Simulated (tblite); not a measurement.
Species: C9H10FP.
Bonds: F1–C2, C2–C3 (aromatic), C3–C4 (aromatic), C4–C5 (aromatic), C5–C6 (aromatic), C6–C7 (aromatic), C7–P8, P8–C9, C9–C10, C10–C11, C2–C7 (aromatic), P8–C11. Hydrogens: H12 on C3; H13 on C4; H14 on C5; H15 on C6; H16, H17 on C9; H18, H19 on C10; H20, H21 on C11.

Computed geometry: GFN2-xTB, gas phase.

(1) List the bond lengths, angles and torsions at this level.

Answers

(1) 
```tsv
bond	length (pm)	order
F1–C2	135.4	single
C2–C3	137.9	aromatic
C3–C4	138.5	aromatic
C4–C5	138.5	aromatic
C5–C6	138.4	aromatic
C6–C7	139.0	aromatic
C7–P8	183.6	single
P8–C9, P8–C11	188.0	single
C9–C10, C10–C11	153.3	single
C2–C7	139.1	aromatic
C3–H12	107.9	single
C4–H13	107.9	single
C5–H14	108.0	single
C6–H15	108.0	single
C9–H16 and 3 like bonds	108.9	single
C10–H18, C10–H19	109.1	single
```

Bonds in one row agree within 1 pm and their mean is given. Orders are formal, as drawn. A selection of angles:
```tsv
angle	degrees
F1–C2–C3	119.1
F1–C2–C7	117.9
C3–C2–C7	123.0
C2–C3–C4	118.5
C3–C4–C5	119.9
C4–C5–C6	120.5
C5–C6–C7	120.8
C6–C7–P8	124.8
C2–C7–C6	117.1
C2–C7–P8	117.6
C7–P8–C9	98.5
C9–P8–C11	74.8
P8–C9–C10	91.8
C9–C10–C11	96.4
```

Torsions: C6–C7–P8–C9 -119° (anticlinal); C7–P8–C9–C10 83° (synclinal); P8–C9–C10–C11 19° (synperiplanar); C9–C10–C11–P8 -19° (synperiplanar); C7–P8–C11–C10 -81° (synclinal). The mirror-image conformer, all signs reversed, is as good.

The 6-membered ring C2–C3–C4–C5–C6–C7 has internal angles of 117.1° to 123.0°; it is planar, 0.01 Å rms from its mean plane, widest ring torsion 3°. The 8 C–C bonds span 1.379 Å (C2–C3, aromatic) to 1.533 Å (C9–C10, drawn single), a spread of 0.154 Å. Of the pairs four or more bonds apart, H15···H21 is among the closest relative to their van der Waals radii: 2.20 Å, 92 % of the sum of Bondi's values. The 4-membered ring P8–C9–C10–C11 has internal angles of 74.8° to 96.4°; it is puckered, 0.12 Å rms from its mean plane, widest ring torsion 19°. P8 (phosphine phosphorus) is pyramidal (angles 100.0°, 98.5° and 74.8°, sum 273.3°, 1.04 Å off the plane of its three neighbours). The C–P distances run from 1.836 Å (C7–P8, drawn single) to 1.881 Å (P8–C9, drawn single), a spread of 0.045 Å.

Point group: C1 (no symmetry element, even within 0.4 Å). Its GFN2-xTB frequencies are all real (lowest 40 cm⁻¹). One conformer, not necessarily the lowest. 3 starts were optimised and ended at 0.00, 0.84 and 0.84 kcal/mol (GFN2-xTB); the lowest of these is shown.

Wall time of the runs with 21 atoms in the input: GFN2-xTB geometry optimisation, 0.7 s; GFN2-xTB harmonic vibrations run, 0.94 s. They ran on one thread of Intel Xeon 6975P-C. This isn't a like-for-like benchmark. The hosts were shared with other jobs.
